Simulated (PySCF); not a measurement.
Order these species by their calculated properties.

Species are written as SMILES; each is one conformer at its optimised geometry, gas phase, non-relativistic unless stated; the electronic structure was computed with PySCF and density fitting.

Dipoles, sizes and rotational constants follow the conformer. The torsions of the flexible species, by atom-mapped SMILES:
- `[CH2:1]=[CH:2][O:3][C@H:4]([F:5])[O:6][C:7]([F:8])([F:9])[F:10]`: C1–C2–O3–C4 -168°, C2–O3–C4–F5 -162°, O3–C4–O6–C7 -161°, C4–O6–C7–F8 179°
- `[CH3:1][O:2]/[C:3](=[CH:4]/[F:5])[O:6][C:7]([F:8])([F:9])[F:10]`: C1–O2–C3–C4 1°, O2–C3–O6–C7 -17°, C3–O6–C7–F8 -172°
- `[CH3:1][O:2]/[C:3](=[CH:4]\[F:5])[O:6][C:7]([F:8])([F:9])[F:10]`: C1–O2–C3–C4 0°, O2–C3–O6–C7 0°, C3–O6–C7–F8 180°
- `[CH3:1][CH:2]([CH3:3])[S:4][SiH2:5][CH2:6][C:7]([F:8])([F:9])[F:10]`: C1–C2–S4–Si5 -52°, C2–S4–Si5–C6 -168°, S4–Si5–C6–C7 -177°, Si5–C6–C7–F8 -58°

The conformers of `F[C@@H]1OC[C@@H](C(F)(F)F)O1`, `C=C[Si@@H](NC)[Si](O)(O)[SiH3]`, `NCC([SiH3])([SiH3])[SiH2]OC=O`, `N[SiH](N)N([SiH3])[SiH2]NC=O` and `C[C@H](CO)O[SiH2]CF` aren't listed.

Problem. Rank by lowest singlet excitation, highest first (TDDFT B3LYP/def2-SVPD at GFN2-xTB geometries).
A. `CO/C(=C\F)OC(F)(F)F`
B. `FC(F)(F)O[C@@H](F)OC=C`
C. `F[C@@H]1OC[C@@H](C(F)(F)F)O1`
D. `CO/C(=C/F)OC(F)(F)F`

Solution. C (7.94 eV), B (6.87 eV), D (6.00 eV), A (5.76 eV).

Problem. Rank by HOMO energy, highest first (PBE0/pcSseg-1 at GFN2-xTB geometries).
A. `C=C[Si@@H](NC)[Si](O)(O)[SiH3]`
B. `[SiH3]C([SiH2]OC=O)([SiH3])CN`
C. `C[C@H](CO)O[SiH2]CF`
D. `N[SiH](N)N([SiH3])[SiH2]NC=O`
E. `CC(C)S[SiH2]CC(F)(F)F`

Solution. A (-6.61 eV), E (-7.06 eV), D (-7.16 eV), B (-7.51 eV), C (-7.66 eV).

Problem. Give the two extremes of that set in hartree.

Solution. `C[C@H](CO)O[SiH2]CF`: -0.282 Eh; `C=C[Si@@H](NC)[Si](O)(O)[SiH3]`: -0.243 Eh.

Problem. Rank by HOMO–LUMO gap, highest first (PBE0/pcSseg-1 at GFN2-xTB geometries).
A. `CC(C)S[SiH2]CC(F)(F)F`
B. `C=C[Si@@H](NC)[Si](O)(O)[SiH3]`
C. `O([SiH2]CF)[C@@H](CO)C`
D. `NCC([SiH3])([SiH3])[SiH2]OC=O`

Solution. C (8.27 eV), D (7.34 eV), A (7.16 eV), B (5.86 eV).

Wall times: PBE0/pcSseg-1 NMR shielding (5 runs, 19 to 22 atoms), 62 s to 3.7 min each; TDDFT B3LYP/def2-SVPD (4 runs, 14 atoms), 1.7 to 1.9 min each. They ran on one thread of various Arm Neoverse and Intel Xeon processors. The times give a sense of scale, and aren't a controlled comparison. The hosts were shared with other jobs.
